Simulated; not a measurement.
Program: an electronic-structure code.

Input file:

```yaml
crystal:
  periodic: [false, false, false]
  atoms:
    - { symbol: O, position_ang: [1.313064, -1.823337, -0.938261] }
    - { symbol: C, position_ang: [0.804346, -0.829304, -1.503904] }
    - { symbol: Si, position_ang: [-0.221505, 0.530477, -0.607023] }
    - { symbol: F, position_ang: [-1.68385, 0.605178, -1.339208] }
    - { symbol: F, position_ang: [0.472747, 1.973167, -0.948592] }
    - { symbol: Si, position_ang: [-0.363861, 0.118774, 1.617541] }
    - { symbol: H, position_ang: [0.943316, -0.699948, -2.614226] }
    - { symbol: H, position_ang: [-1.001389, -1.149391, 1.849758] }
    - { symbol: H, position_ang: [0.949586, 0.085, 2.202653] }
    - { symbol: H, position_ang: [-1.129455, 1.138284, 2.284261] }
basis:
  gaussian: { orbitals: STO-3G }
hamiltonian:
  xc: cam_b3lyp
md:
  timestep: 2.5
  n_steps: 25
  ensemble: NVE
  temperature: 50.0
  initial_velocities: maxwell_boltzmann
  seed: 112414
  friction: 0.02
```

Run as:

```bash
$ dft run input.yaml --threads 1 --pin off --max-ram 2048MiB --backend cpu --events-out ev --progress --plain --runs-dir out
```

Question: Does this input run?

Answer: The program refused the input.

```
Error: YAML parse error: error: line 21 column 13: unknown variant `NVE`, expected one of nve, nve_milne, nvt_langevin, nvt_nose_hoover, npt_langevin
  --> <input>:21:13
   |
19 |   timestep: 2.5
20 |   n_steps: 25
21 |   ensemble: NVE
   |             ^ unknown variant `NVE`, expected one of nve, nve_milne, nvt_langevin, nvt_nose_hoover, npt_langevin
22 |   temperature: 50.0
23 |   initial_velocities: maxwell_boltzmann
```

Time and hardware: the CAM-B3LYP/STO-3G dynamics run behind this (10 atoms in its input) lasted 0.01 s of wall time on one thread of Intel Xeon 6975P-C (Granite Rapids). The host was shared, and the program was a development build.
